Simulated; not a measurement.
Nudged elastic band run: F2Ge2H6

Input file:

```yaml
crystal:
  periodic: [false, false, false]
  atoms:
    - { symbol: Ge, position_ang: [0.492368, -0.397292, 0.209248] }
    - { symbol: Ge, position_ang: [0.427769, -0.268287, 2.651812] }
    - { symbol: H, position_ang: [-0.778984, -1.066268, 3.153825] }
    - { symbol: H, position_ang: [1.721729, -0.874744, 3.203582] }
    - { symbol: H, position_ang: [0.308768, 1.200808, 3.057257] }
    - { symbol: F, position_ang: [1.763134, 0.609424, -0.370115] }
    - { symbol: F, position_ang: [-0.930587, 0.341887, -0.425982] }
    - { symbol: H, position_ang: [0.637544, -1.737453, -0.501939] }
    - { symbol: H, position_ang: [-3.158157, 1.090442, 0.800664] }
    - { symbol: H, position_ang: [-3.725786, 1.218084, 1.270648] }
basis:
  gaussian: { orbitals: def2-SVP }
hamiltonian:
  xc: hf
neb:
  order_check: false
  images: 1
  f_tol: 0.03
  max_iterations: 60
  climbing: false
  final_atoms:
    - { symbol: Ge, position_ang: [-0.57620207, 0.14442434, -1.0110872] }
    - { symbol: Ge, position_ang: [-0.15946563, -0.16737085, 3.61085601] }
    - { symbol: H, position_ang: [-0.51809254, -0.5161522, 5.06368989] }
    - { symbol: H, position_ang: [1.09701591, -0.93993861, 3.20251547] }
    - { symbol: H, position_ang: [0.07129528, 1.34172386, 3.49689825] }
    - { symbol: F, position_ang: [0.4059827, 0.49983068, 0.35178085] }
    - { symbol: F, position_ang: [0.29152945, 0.77877347, -2.34442431] }
    - { symbol: H, position_ang: [-0.6455453, -1.36218773, -1.16089936] }
    - { symbol: H, position_ang: [-1.87217388, 0.91802673, -0.87412989] }
    - { symbol: H, position_ang: [-1.33654593, -0.58052869, 2.71380029] }
  initial_path:
    images:
      - { positions_ang: [[0.492368, -0.397292, 0.209248], [0.427769, -0.268287, 2.651812], [-0.778984, -1.066268, 3.153825], [1.721729, -0.874744, 3.203582], [0.308768, 1.200808, 3.057257], [1.763134, 0.609424, -0.370115], [-0.930587, 0.341887, -0.425982], [0.637544, -1.737453, -0.501939], [-3.158157, 1.090442, 0.800664], [-3.725786, 1.218084, 1.270648]] }
      - { positions_ang: [[-0.00234841, 0.04215414, -0.00027709], [0.00174533, 0.01997294, 2.7496304], [-1.3446045, -0.54985918, 3.26445574], [1.16600204, -0.86796543, 3.25815234], [0.18624864, 1.46523328, 3.27843085], [1.57348894, 0.20093813, -0.56076106], [-0.92420825, 1.33394761, -0.54790373], [-0.60649006, -1.28351802, -0.52628817], [-1.74928079, -0.12794062, 0.58427115], [-1.54275494, -0.11636186, 1.54928956]] }
      - { positions_ang: [[-0.57620207, 0.14442434, -1.0110872], [-0.15946563, -0.16737085, 3.61085601], [-0.51809254, -0.5161522, 5.06368989], [1.09701591, -0.93993861, 3.20251547], [0.07129528, 1.34172386, 3.49689825], [0.4059827, 0.49983068, 0.35178085], [0.29152945, 0.77877347, -2.34442431], [-0.6455453, -1.36218773, -1.16089936], [-1.87217388, 0.91802673, -0.87412989], [-1.33654593, -0.58052869, 2.71380029]] }
```

Run as:

```bash
$ dft run input.yaml --threads 2 --pin off --max-ram 3072MiB --backend cpu --events-out ev --progress --plain --runs-dir out
```

Output, in part (warnings, iteration lines, the closing report on the highest movable image, with atoms numbered from 0):

```
NEB end point (image 0): max|allowed force component| = 1.965e-2 eV/Å (the criterion of neb.relax_end_points is 1.000e-2)
NEB end point (image 2): max|allowed force component| = 3.009e-2 eV/Å (the criterion of neb.relax_end_points is 1.000e-2)
NEB iter   1: max|band force component| = 3.863e0 eV/Å  barrier→ = 3.4675 eV  barrier← = 3.7625 eV  Δτ_max = 0.1996 Å  (100 SCF iters)
NEB iter   2: max|band force component| = 2.113e0 eV/Å  barrier→ = 2.7552 eV  barrier← = 3.0501 eV  Δτ_max = 0.1923 Å  (32 SCF iters)
NEB iter   3: max|band force component| = 9.803e-1 eV/Å  barrier→ = 2.3859 eV  barrier← = 2.6809 eV  Δτ_max = 0.1994 Å  (32 SCF iters)
NEB iter   4: max|band force component| = 7.979e-1 eV/Å  barrier→ = 1.8607 eV  barrier← = 2.1557 eV  Δτ_max = 0.1985 Å  (32 SCF iters)
NEB iter   5: max|band force component| = 7.481e-1 eV/Å  barrier→ = 1.4439 eV  barrier← = 1.7388 eV  Δτ_max = 0.1996 Å  (32 SCF iters)
NEB iter   6: max|band force component| = 8.920e-1 eV/Å  barrier→ = 1.0507 eV  barrier← = 1.3456 eV  Δτ_max = 0.0999 Å  (32 SCF iters)
NEB iter   7: max|band force component| = 1.026e0 eV/Å  barrier→ = 0.8803 eV  barrier← = 1.1752 eV  Δτ_max = 0.0999 Å  (32 SCF iters)
NEB iter   8: max|band force component| = 1.021e0 eV/Å  barrier→ = 0.7253 eV  barrier← = 1.0202 eV  Δτ_max = 0.0999 Å  (32 SCF iters)
NEB iter   9: max|band force component| = 9.712e-1 eV/Å  barrier→ = 0.5945 eV  barrier← = 0.8894 eV  Δτ_max = 0.0999 Å  (32 SCF iters)
NEB iter  10: max|band force component| = 8.486e-1 eV/Å  barrier→ = 0.4808 eV  barrier← = 0.7757 eV  Δτ_max = 0.0999 Å  (33 SCF iters)
NEB iter  11: max|band force component| = 7.054e-1 eV/Å  barrier→ = 0.3867 eV  barrier← = 0.6816 eV  Δτ_max = 0.0999 Å  (33 SCF iters)
NEB iter  12: max|band force component| = 6.205e-1 eV/Å  barrier→ = 0.3050 eV  barrier← = 0.5999 eV  Δτ_max = 0.0999 Å  (33 SCF iters)
NEB iter  13: max|band force component| = 5.001e-1 eV/Å  barrier→ = 0.2386 eV  barrier← = 0.5335 eV  Δτ_max = 0.1000 Å  (33 SCF iters)
NEB iter  14: max|band force component| = 3.472e-1 eV/Å  barrier→ = 0.1861 eV  barrier← = 0.4810 eV  Δτ_max = 0.1000 Å  (33 SCF iters)
NEB iter  15: max|band force component| = 2.369e-1 eV/Å  barrier→ = 0.1445 eV  barrier← = 0.4394 eV  Δτ_max = 0.1000 Å  (33 SCF iters)
NEB iter  16: max|band force component| = 2.487e-1 eV/Å  barrier→ = 0.1116 eV  barrier← = 0.4066 eV  Δτ_max = 0.0500 Å  (33 SCF iters)
NEB iter  17: max|band force component| = 2.271e-1 eV/Å  barrier→ = 0.0957 eV  barrier← = 0.3906 eV  Δτ_max = 0.0500 Å  (34 SCF iters)
NEB iter  18: max|band force component| = 1.273e-1 eV/Å  barrier→ = 0.0817 eV  barrier← = 0.3767 eV  Δτ_max = 0.0500 Å  (34 SCF iters)
NEB iter  19: max|band force component| = 8.349e-2 eV/Å  barrier→ = 0.0720 eV  barrier← = 0.3669 eV  Δτ_max = 0.0500 Å  (34 SCF iters)
NEB iter  20: max|band force component| = 6.369e-2 eV/Å  barrier→ = 0.0651 eV  barrier← = 0.3600 eV  Δτ_max = 0.0500 Å  (33 SCF iters)
NEB iter  21: max|band force component| = 6.661e-2 eV/Å  barrier→ = 0.0598 eV  barrier← = 0.3547 eV  Δτ_max = 0.0500 Å  (34 SCF iters)
NEB iter  22: max|band force component| = 5.169e-2 eV/Å  barrier→ = 0.0547 eV  barrier← = 0.3496 eV  Δτ_max = 0.0500 Å  (33 SCF iters)
NEB iter  23: max|band force component| = 4.256e-2 eV/Å  barrier→ = 0.0505 eV  barrier← = 0.3454 eV  Δτ_max = 0.0500 Å  (34 SCF iters)
NEB iter  24: max|band force component| = 3.653e-2 eV/Å  barrier→ = 0.0471 eV  barrier← = 0.3420 eV  Δτ_max = 0.0500 Å  (33 SCF iters)
NEB iter  25: max|band force component| = 3.738e-2 eV/Å  barrier→ = 0.0443 eV  barrier← = 0.3393 eV  Δτ_max = 0.0499 Å  (33 SCF iters)
NEB iter  26: max|band force component| = 4.123e-2 eV/Å  barrier→ = 0.0423 eV  barrier← = 0.3372 eV  Δτ_max = 0.0500 Å  (33 SCF iters)
NEB iter  27: max|band force component| = 4.302e-2 eV/Å  barrier→ = 0.0410 eV  barrier← = 0.3360 eV  Δτ_max = 0.0251 Å  (33 SCF iters)
NEB iter  28: max|band force component| = 6.524e-2 eV/Å  barrier→ = 0.0409 eV  barrier← = 0.3359 eV  Δτ_max = 0.0125 Å  (34 SCF iters)
NEB iter  29: max|band force component| = 2.222e-2 eV/Å  barrier→ = 0.0397 eV  barrier← = 0.3346 eV  Δτ_max = 0.0000 Å  (67 SCF iters)
Total energy: -118436.26707612 eV, -4352.4525360621 hartree
Atom 0 at     0.069606     0.647834     0.126180 Å, force    -0.005164    -0.010295     0.004475 eV/Å
Atom 1 at     0.017410     0.514011     2.571950 Å, force     0.012480     0.016418    -0.008579 eV/Å
Atom 2 at    -1.417537     0.752703     3.052387 Å, force     0.010323     0.010224    -0.004615 eV/Å
Atom 3 at     0.479598    -0.883440     2.988498 Å, force    -0.003923     0.005059     0.006247 eV/Å
Atom 4 at     0.953643     1.583580     3.134872 Å, force    -0.002768    -0.011440     0.003327 eV/Å
Atom 5 at     1.449934    -0.208679    -0.444735 Å, force     0.002823     0.009069    -0.004115 eV/Å
Atom 6 at     0.377787     2.273877    -0.349695 Å, force    -0.014302    -0.010436     0.009230 eV/Å
Atom 7 at    -1.115547     0.169825    -0.704937 Å, force     0.013450     0.006872    -0.002161 eV/Å
Atom 8 at    -2.105725    -2.323336     0.974355 Å, force    -0.005664    -0.008648     0.008019 eV/Å
Atom 9 at    -1.951372    -2.409774     1.700126 Å, force    -0.007256    -0.006823    -0.011828 eV/Å
Dipole moment:    -0.472764    -0.229474     0.481322 e Å
```

The forces met the threshold. No image climbed, so the highest image needn't sit at the top of the path. A band with more images between the same ends climbed to 3.75 eV, so this one has probably stepped over the top. So few images can step over the top or miss a turn of the path. The orbitals stay closed-shell, which can raise the energy where a bond breaks towards radicals; this wasn't checked here.

Final band (atoms are numbered from 1 in the order of the input):

| image | path coordinate (Å) | energy (kJ/mol) | Ge1–Ge2 (Å) | H9–H10 (Å) | Ge1–H9 (Å) |
| --- | --- | --- | --- | --- | --- |
| 0 | 0.00 | 0.0 | 2.45 | 0.75 | 3.99 |
| 1 | 6.34 | 3.8 | 2.45 | 0.75 | 3.78 |
| 2 | 12.69 | -28.5 | 4.65 | 3.93 | 1.52 |

Run time: 61 s on 2 threads of Arm Neoverse V2, on a shared host, peak memory 0.32 GiB.
